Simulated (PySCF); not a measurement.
## Property card for `CC[CH2][Al]1[CH2]CC[CH2]1`

C7H15Al.
SMILES with atom numbers: `[CH3:1][CH2:2][CH2:3][Al:4]1[CH2:5][CH2:6][CH2:7][CH2:8]1` (hydrogens: H9, H10, H11 on C1; H12, H13 on C2; H14, H15 on C3; H16, H17 on C5; H18, H19 on C6; H20, H21 on C7; H22, H23 on C8)

**PBE0-D3(BJ)/def2-SVP geometry optimisation, gas phase (PySCF)**

| Item | Value |
| --- | --- |
| Point group | C1 |
| Rotational constants A, B, C | 3.324, 0.865, 0.759 GHz |

From CAM-B3LYP/def2-SVPD ground state, ΔSCF and vertical TDDFT (core frozen in the response) (PySCF):

| Quantity | Value |
| --- | --- |
| Dipole moment | 0.81 D |
| HOMO energy | -8.13 eV |
| LUMO energy | 0.46 eV |
| HOMO–LUMO gap | 8.59 eV |
| Lowest singlet excitation | 5.02 eV (247 nm, f = 0.000) |
| Strongest line among the 10 lowest singlet transitions | S4 at 6.28 eV (197 nm, f = 0.084) |
| Lowest triplet excitation (Tamm–Dancoff) | 4.73 eV |
| Static isotropic polarisability | 108.0 au |
| Vertical ionisation energy | 8.79 eV |
| Electronic spatial extent ⟨r²⟩ about the centre of nuclear charge | 1656 bohr² |

B3LYP/pcSseg-1 ground state and GIAO shieldings, non-relativistic (PySCF):

| Property | Result |
| --- | --- |
| 13C chemical shifts (computed TMS as zero) by class | 31.9 (C6/C7), 23.0 (C2), 21.5 (C1), 18.5 (C3), 11.3 (C5/C8) ppm |
| 1H chemical shifts (computed TMS as zero) by class | 1.66 (H12/H13), 1.60 (H18/H19/H20/H21), 1.01 (H9/H10/H11), 0.56 (H14/H15), 0.13 (H16/H17/H22/H23) ppm |
| Isotropic shieldings of nuclei other than C and H, by class | 214 (Al4) ppm |

Monoisotopic mass from the formula: 126.0989 u.

The dipole matches unit charges of opposite sign 0.17 Å apart (1 e·Å = 4.8032 D). The vertical singlet–triplet gap S1 − T1 is 0.29 eV (TDDFT singlet less Tamm–Dancoff triplet; S1: HOMO→LUMO, weight 0.78; T1: HOMO→LUMO, weight 0.76). The ΔSCF ionisation energy exceeds −ε(HOMO) by 0.66 eV with CAM-B3LYP. The largest Löwdin shares of the HOMO are 0.27 on C5, 0.26 on C8, 0.18 on Al4 and 0.05 on C6. With B = h/(8π²I), that is 505.379 GHz u Å² over I, the principal moments of inertia are 152.1, 584.4 and 666.2 u Å² (most abundant isotopes); the inertial defect Ic − Ia − Ib is -70.3 u Å² (zero for a rigid planar frame, negative otherwise). The rotational constants make it an asymmetric top with κ = (2B − A − C)/(A − C) = -0.92, nearer the prolate limit (−1). S1 lies 3.57 eV below the HOMO–LUMO gap; its leading configuration is HOMO→LUMO, weight 0.78. In wavenumbers S1 is 40500 cm⁻¹ (1 eV = 8065.54 cm⁻¹).

One conformer (not necessarily the lowest) at the PBE0-D3(BJ)/def2-SVP geometry, without solvent or vibrations. NMR classes are plain means over equivalent atoms (diastereotopic ones count apart unless rotation or inversion swaps them), as if these changed places fast; in this geometry the members of some classes differ.

Wall time of the runs with 23 atoms in the input: B3LYP/pcSseg-1 NMR shielding, 37 s; PBE0-D3(BJ)/def2-SVP geometry optimisation, 4.6 min; TDDFT CAM-B3LYP/def2-SVPD, 5.2 min. They ran on one thread of Arm Neoverse V1. This isn't a like-for-like benchmark. The hosts were shared with other jobs.
